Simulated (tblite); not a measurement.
A geometry optimisation, step by step.

Compound: C7H14BN.
Atom-mapped SMILES: `[CH:1]#[N+:2][B@H-:3]([CH3:4])[C:5]([CH3:6])([CH3:7])[CH:8]=[CH2:9]` (hydrogens: H10 on C1; H11 on B3; H12, H13, H14 on C4; H15, H16, H17 on C6; H18, H19, H20 on C7; H21 on C8; H22, H23 on C9)
Bond orders are those of one Lewis drawing.

Computed with GFN2-xTB (tblite), gas phase: L-BFGS steps from a force-field or distance-geometry start until the largest atomic force falls under 0.01 eV/Å. 5 of its 124 geometries are shown.

Step 0: E = -712.5445 eV, largest atomic force 1.710 eV/Å
```
atom  x, y, z in Å  |  force x, y, z in eV/Å
C1      2.720    1.257   -1.168   -1.337  -0.387   0.994
N2      1.821    1.012   -0.475    0.217   0.029  -0.115
B3      0.695    0.681    0.442   -0.212   0.877  -0.444
C4      1.259    0.028    1.782    0.723  -0.633   0.861
C5     -0.416   -0.273   -0.324   -0.110  -0.586  -0.783
C6     -0.953    0.452   -1.591   -0.034   0.362   0.032
C7      0.245   -1.592   -0.783   -0.117  -0.634   0.241
C8     -1.576   -0.593    0.599   -0.253   0.774   0.088
C9     -2.391    0.331    1.112    0.257  -0.270  -0.165
H10     3.517    1.489   -1.804    0.192   0.055  -0.141
H11     0.157    1.710    0.738    0.258   0.146  -0.337
H12     1.831    0.780    2.359   -0.217  -0.534  -0.150
H13     1.933   -0.823    1.562   -0.307   0.408   0.355
H14     0.437   -0.344    2.431    0.600   0.296  -0.506
H15    -1.751   -0.140   -2.071    0.345   0.252   0.187
H16    -1.373    1.450   -1.322    0.324  -0.790  -0.243
H17    -0.136    0.610   -2.330   -0.541  -0.112   0.499
H18    -0.487   -2.229   -1.334    0.524   0.434   0.344
H19     1.109   -1.404   -1.446   -0.435  -0.081   0.305
H20     0.604   -2.181    0.100   -0.302   0.532  -0.779
H21    -1.783   -1.628    0.859    0.323   0.093  -0.170
H22    -2.260    1.391    0.898   -0.121  -0.443   0.178
H23    -3.205    0.046    1.776    0.224   0.214  -0.251
```

Step 31: E = -712.7885 eV, largest atomic force 0.056 eV/Å
```
atom  x, y, z in Å  |  force x, y, z in eV/Å
C1      2.639    1.185   -1.127   -0.016  -0.036  -0.021
N2      1.753    1.023   -0.411    0.008   0.020   0.015
B3      0.658    0.740    0.485    0.018   0.005   0.053
C4      1.314    0.022    1.805   -0.008  -0.003   0.004
C5     -0.413   -0.246   -0.349    0.015   0.012   0.027
C6     -0.945    0.457   -1.606   -0.003   0.001   0.012
C7      0.237   -1.562   -0.787    0.002   0.002  -0.001
C8     -1.552   -0.557    0.581   -0.023  -0.014  -0.015
C9     -2.413    0.313    1.080   -0.006   0.003  -0.004
H10     3.443    1.332   -1.788    0.013   0.009  -0.004
H11     0.161    1.788    0.750    0.012  -0.014  -0.045
H12     1.928    0.717    2.377   -0.012  -0.009  -0.031
H13     1.936   -0.836    1.558   -0.018   0.016  -0.004
H14     0.517   -0.321    2.459    0.014  -0.003  -0.004
H15    -1.702   -0.161   -2.087   -0.020   0.014  -0.011
H16    -1.393    1.416   -1.363    0.004   0.006   0.017
H17    -0.141    0.625   -2.322    0.001   0.019   0.018
H18    -0.488   -2.180   -1.318    0.009  -0.020  -0.004
H19     1.076   -1.381   -1.458    0.010   0.001   0.003
H20     0.598   -2.124    0.070    0.002   0.006  -0.001
H21    -1.653   -1.600    0.854    0.006  -0.013   0.023
H22    -2.356    1.367    0.866   -0.007  -0.004  -0.019
H23    -3.208    0.008    1.741    0.000   0.001  -0.009
```

Step 62: E = -712.8043 eV, largest atomic force 0.078 eV/Å
```
atom  x, y, z in Å  |  force x, y, z in eV/Å
C1      2.628    1.027   -1.188   -0.012   0.030   0.026
N2      1.789    0.976   -0.401    0.030  -0.007  -0.014
B3      0.701    0.743    0.523    0.049   0.051  -0.033
C4      1.349    0.037    1.847    0.001  -0.023   0.007
C5     -0.395   -0.214   -0.324    0.001  -0.005   0.003
C6     -0.949    0.551   -1.531    0.019  -0.003  -0.004
C7      0.241   -1.518   -0.815   -0.003  -0.011  -0.007
C8     -1.500   -0.550    0.630   -0.005  -0.015  -0.020
C9     -2.532    0.216    0.940   -0.049  -0.021   0.018
H10     3.399    1.105   -1.902   -0.043  -0.013   0.044
H11     0.225    1.803    0.773   -0.006   0.028  -0.022
H12     2.028    0.711    2.365   -0.003   0.000  -0.020
H13     1.903   -0.869    1.617    0.016  -0.026  -0.017
H14     0.560   -0.227    2.544   -0.024  -0.002   0.013
H15    -1.702   -0.048   -2.044    0.010   0.020  -0.001
H16    -1.409    1.484   -1.221    0.028   0.009  -0.028
H17    -0.156    0.785   -2.239    0.010  -0.019  -0.020
H18    -0.494   -2.121   -1.349   -0.020  -0.009   0.003
H19     1.070   -1.328   -1.495   -0.002   0.028  -0.002
H20     0.614   -2.103    0.022    0.007  -0.004  -0.006
H21    -1.412   -1.521    1.100    0.000  -0.004   0.042
H22    -2.675    1.199    0.527    0.002   0.009  -0.015
H23    -3.289   -0.111    1.631   -0.006  -0.013   0.054
```

Step 92: E = -712.8205 eV, largest atomic force 0.027 eV/Å
```
atom  x, y, z in Å  |  force x, y, z in eV/Å
C1      2.655    0.965   -1.192   -0.008   0.000   0.007
N2      1.826    0.947   -0.394    0.022  -0.008  -0.013
B3      0.737    0.756    0.535    0.010   0.002   0.011
C4      1.364    0.033    1.861    0.008   0.010  -0.002
C5     -0.388   -0.172   -0.310   -0.022  -0.014  -0.003
C6     -0.938    0.625   -1.495   -0.002  -0.004   0.001
C7      0.208   -1.485   -0.834   -0.001   0.003  -0.001
C8     -1.454   -0.510    0.684    0.001  -0.016  -0.009
C9     -2.625    0.082    0.843   -0.015  -0.018  -0.006
H10     3.410    0.994   -1.923    0.015   0.011   0.004
H11     0.291    1.831    0.775    0.001   0.016   0.009
H12     2.111    0.667    2.335    0.021  -0.009  -0.001
H13     1.836   -0.922    1.642    0.001   0.006  -0.001
H14     0.582   -0.142    2.593    0.007   0.002  -0.004
H15    -1.760    0.092   -1.971   -0.005  -0.016   0.007
H16    -1.297    1.599   -1.176   -0.006   0.006   0.004
H17    -0.160    0.784   -2.241    0.009  -0.010   0.001
H18    -0.560   -2.074   -1.335    0.003   0.007   0.002
H19     1.007   -1.298   -1.550   -0.008   0.009  -0.002
H20     0.613   -2.082   -0.020   -0.007   0.003   0.002
H21    -1.193   -1.326    1.345   -0.004  -0.014   0.007
H22    -2.955    0.902    0.230   -0.011   0.021  -0.006
H23    -3.314   -0.240    1.607   -0.007   0.012  -0.005
```

Step 123: E = -712.8234 eV, largest atomic force 0.008 eV/Å
```
atom  x, y, z in Å  |  force x, y, z in eV/Å
C1      2.684    1.000   -1.165   -0.003   0.005  -0.004
N2      1.825    0.952   -0.402    0.004  -0.001  -0.003
B3      0.738    0.750    0.528    0.000   0.002  -0.004
C4      1.397    0.027    1.841   -0.002  -0.002   0.002
C5     -0.401   -0.175   -0.302    0.002   0.002   0.007
C6     -0.948    0.616   -1.493    0.003  -0.001   0.003
C7      0.191   -1.492   -0.822   -0.001   0.000   0.004
C8     -1.473   -0.506    0.688   -0.004  -0.002   0.004
C9     -2.652    0.078    0.824    0.004   0.003  -0.005
H10     3.471    1.062   -1.861   -0.002   0.000   0.002
H11     0.297    1.826    0.780   -0.001   0.000   0.002
H12     2.178    0.646    2.279    0.000  -0.001  -0.005
H13     1.837   -0.941    1.615   -0.001   0.001  -0.004
H14     0.638   -0.120    2.603   -0.005  -0.004  -0.001
H15    -1.781    0.086   -1.954    0.006  -0.002   0.000
H16    -1.294    1.599   -1.184   -0.002  -0.003   0.002
H17    -0.174    0.754   -2.246    0.000  -0.002   0.000
H18    -0.580   -2.081   -1.319   -0.002   0.007  -0.004
H19     0.988   -1.307   -1.541   -0.003  -0.001   0.001
H20     0.595   -2.087   -0.007    0.001   0.001   0.004
H21    -1.214   -1.313    1.363    0.001   0.002   0.002
H22    -2.979    0.890    0.199    0.002  -0.005   0.001
H23    -3.348   -0.237    1.585    0.004   0.003  -0.006
```

Task: Summarise the path.

Result: The energy falls by 0.2789 eV from step 0 to step 123; nine tenths of that is first reached at step 48. It falls at every step. The largest force goes from 1.710 to 0.008 eV/Å. Among the bonds N2–B3 changes most, from 1.490 to 1.445 Å; the atoms move by 0.374 Å rms after alignment.

Task: Follow the three bonds and two angles with the largest change from start to end.

Result: 
| step | E above end (eV) | largest force (eV/Å) | N2–B3 (Å) | B3–C4 (Å) | C7–H20 (Å) | C5–C8–H21 (°) | N2–B3–C5 (°) |
| --- | --- | --- | --- | --- | --- | --- | --- |
| 0 | 0.2789 | 1.710 | 1.490 | 1.594 | 1.121 | 119.5 | 110.6 |
| 5 | 0.0790 | 0.676 | 1.459 | 1.626 | 1.089 | 117.3 | 110.0 |
| 11 | 0.0470 | 0.081 | 1.445 | 1.635 | 1.088 | 115.4 | 108.3 |
| 16 | 0.0424 | 0.062 | 1.444 | 1.636 | 1.087 | 115.6 | 107.6 |
| 21 | 0.0402 | 0.084 | 1.444 | 1.638 | 1.087 | 115.5 | 107.8 |
| 27 | 0.0370 | 0.059 | 1.444 | 1.634 | 1.087 | 115.3 | 107.4 |
| 32 | 0.0345 | 0.059 | 1.444 | 1.640 | 1.087 | 115.2 | 106.8 |
| 37 | 0.0321 | 0.095 | 1.444 | 1.635 | 1.087 | 115.3 | 106.5 |
| 43 | 0.0292 | 0.072 | 1.445 | 1.638 | 1.087 | 115.3 | 106.1 |
| 48 | 0.0278 | 0.042 | 1.443 | 1.635 | 1.087 | 115.2 | 105.9 |
| 53 | 0.0247 | 0.112 | 1.447 | 1.637 | 1.087 | 115.4 | 105.5 |
| 59 | 0.0211 | 0.068 | 1.445 | 1.639 | 1.088 | 114.8 | 105.2 |
| 64 | 0.0173 | 0.082 | 1.443 | 1.634 | 1.087 | 114.6 | 104.9 |
| 70 | 0.0115 | 0.054 | 1.446 | 1.634 | 1.088 | 114.4 | 105.1 |
| 75 | 0.0084 | 0.086 | 1.444 | 1.637 | 1.087 | 114.2 | 104.8 |
| 80 | 0.0061 | 0.055 | 1.445 | 1.635 | 1.087 | 113.8 | 104.7 |
| 86 | 0.0041 | 0.039 | 1.444 | 1.635 | 1.087 | 114.0 | 104.6 |
| 91 | 0.0031 | 0.032 | 1.444 | 1.636 | 1.087 | 113.8 | 104.7 |
| 96 | 0.0023 | 0.027 | 1.445 | 1.636 | 1.087 | 113.8 | 104.7 |
| 102 | 0.0010 | 0.026 | 1.445 | 1.636 | 1.087 | 114.1 | 105.1 |
| 107 | 0.0007 | 0.016 | 1.445 | 1.637 | 1.087 | 114.0 | 105.2 |
| 112 | 0.0005 | 0.014 | 1.445 | 1.637 | 1.087 | 113.9 | 105.2 |
| 118 | 0.0002 | 0.014 | 1.445 | 1.637 | 1.087 | 114.0 | 105.5 |
| 123 | 0.0000 | 0.008 | 1.445 | 1.637 | 1.087 | 113.9 | 105.5 |

The cost below is that of the whole relaxation. On Arm Neoverse V2, one thread, shared host, this took 0.86 s.
